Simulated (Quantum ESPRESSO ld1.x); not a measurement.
The aim is neutral americium in [Rn] 5f7 7s2. This ld1.x (Quantum ESPRESSO 7.5) run was made with `OMP_NUM_THREADS=1 ld1.x < ld1.in > ld1.out`. Can the result be used? Name any fault.

```
 &input
    zed=95.0,
    iswitch=1,
    rel=1,
    dft='BLYP',
    config='[Rn] 5f7 7s2',
    xmin=-14.0,
    prefix='ld1',
    max_out_wfc=37,
    file_charge='ld1.rho',
 /
```

Output (excerpt):

```
     Program LD1 v.7.5 starts

     Message from routine scf:
     warning: convergence not achieved
     --------------------------- All-electron run ----------------------------

     scalar relativistic calculation

     atomic number is 95.00
     dft =BLYP   lsd =0 sic =0 latt =0  beta=0.20 tr2=1.0E-14
     Exchange-correlation= BLYP
                           (   1   3   1   3   0   0   0)
     mesh =2895 r(mesh) =  99.29777 a.u. xmin =-14.00 dx = 0.00800
     1 Ry =  13.60569312 eV, c = 137.03599908

     n l     nl                  e(Ry)          e(Ha)          e(eV)
     1 0     1S 1( 2.00)     -9236.6878     -4618.3439   -125671.5403
     2 0     2S 1( 2.00)     -1748.3948      -874.1974    -23788.1224
     2 1     2P 1( 6.00)     -1433.9816      -716.9908    -19510.3131
     3 0     3S 1( 2.00)      -445.8957      -222.9478     -6066.7198
     3 1     3P 1( 6.00)      -359.3725      -179.6862     -4889.5114
     4 0     4S 1( 2.00)      -115.6547       -57.8273     -1573.5620
     4 1     4P 1( 6.00)       -87.4559       -43.7280     -1189.8988
     3 2     3D 1(10.00)      -288.4080      -144.2040     -3923.9908
     5 0     5S 1( 2.00)       -25.9486       -12.9743      -353.0492
     5 1     5P 1( 6.00)       -17.0907        -8.5453      -232.5306
     4 2     4D 1(10.00)       -60.4914       -30.2457      -823.0269
     6 0     6S 1( 2.00)        -3.7215        -1.8607       -50.6330
     5 2     5D 1(10.00)        -8.1514        -4.0757      -110.9050
     4 3     4F 1(14.00)       -32.3733       -16.1866      -440.4605
     6 1     6P 1( 6.00)        -1.6644        -0.8322       -22.6455
     5 3     5F 1( 7.00)        -0.1691        -0.0846        -2.3013
     7 0     7S 1( 2.00)        -0.2780        -0.1390        -3.7819

     final scf error:  7.5E-09 reached in 201 iterations

     Etot =  -60783.500784 Ry,  -30391.750392 Ha, -827001.658609 eV

     Ekin =   72649.605627 Ry,   36324.802814 Ha,  988448.239670 eV
     Encl = -154945.199135 Ry,  -77472.599568 Ha,-2108136.830314 eV
     Eh   =   22515.629759 Ry,   11257.814879 Ha,  306340.748967 eV
     Exc  =   -1003.537035 Ry,    -501.768517 Ha,  -13653.816932 eV
```

Answer. Yes, it can be used (usable despite the warning). The line at issue: xmin=-14.0. The mesh starts very near the nucleus, where rounding noise provokes warnings (final residual 7e-09); the energy differs from the default mesh by -0.003234 hartree, which is rather the error of the default start. The sound input gives -30391.747 hartree.

Cost: of two timed runs behind this (1 unconverged or failed), the shorter lasted 1.5 s of wall time and the longer 3.8 s, on one thread of Intel Xeon at 2.6 GHz. The hosts were shared with other jobs, which can slow a run.
